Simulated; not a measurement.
# One elementary step

Start structure (ZnH₄O₂, singlet), relaxed at PBE0-D4/def2-TZVP:

Zn1  (0.275, -0.393, -0.170)
O2  (0.434, -0.910, 1.517)
O3  (0.032, 0.245, -1.805)
H4  (-1.022, 1.383, 1.005)
H5  (-1.093, 1.638, 0.302)
H6  (0.877, -1.747, 1.656)
H7  (0.497, -0.216, -2.505)
(Å)

The step: ZnH₂O₂ ([OH][Zn][OH]) + H₂ → ZnH₂O ([OH][ZnH]) + H₂O (still joined by a long Zn–O bond); bonds formed: Zn1–H5, O2–H4; bonds broken: H4–H5; bonds weakened to dative contacts: Zn1–O2. Program: an electronic-structure code. Basis: def2-TZVPP and def2-QZVPP. Cores are frozen in the correlated methods. The 3s and 3p shells of Cu and Zn are frozen; filled d shells are correlated. Extrapolation: Hartree–Fock as exp(−7.88 √X), correlation as X^−2.97. Energies below are by CCSD(T) at an estimated basis limit (MP2 extrapolated from triple and quadruple zeta, plus CCSD(T) − MP2 in triple zeta).

Question: What are the electronic barrier and the energy of the step, from the start structure to the end structure? (Judge from chemistry; the value comes from the calculation.)

Answer: Computed: Barrier 108.2 kJ/mol; step energy -36.2 kJ/mol (downhill); reverse barrier, their difference, 144.4 kJ/mol. Barrier and step energy count from the start structure, the reverse barrier from the end structure.

The saddle point: One imaginary mode of 1214i cm⁻¹.
| pair | start (Å) | saddle (Å) | end (Å) |
| --- | --- | --- | --- |
| Zn1–H5 | 2.49 | 1.85 | 1.53 |
| O2–H4 | 2.76 | 1.30 | 0.96 |
| Zn1–O2 | 1.77 | 1.94 | 2.25 |
| H4–H5 | 0.75 | 0.99 | 3.72 |

Zero-point energy (harmonic, PBE0-D4): ZPE is 100.4 kJ/mol at the start and 101.4 kJ/mol at the saddle, so the barrier goes from 108.2 to 109.2 kJ/mol.

No T1 diagnostic of these runs exceeds 0.017.

Labels in which every atom is bracketed show which atoms are joined, not bond orders.

For scale, one of the runs: CCSD(T)/def2-TZVPP, 182 basis functions, launched by `dft run in.yaml --threads 4 --pin off --events-out ev --progress --plain --max-ram 9574MiB`. Hardware: 4 CPU threads of an Arm Neoverse V2, shared host. Wall time 27 s; peak host memory 1.8 GiB.
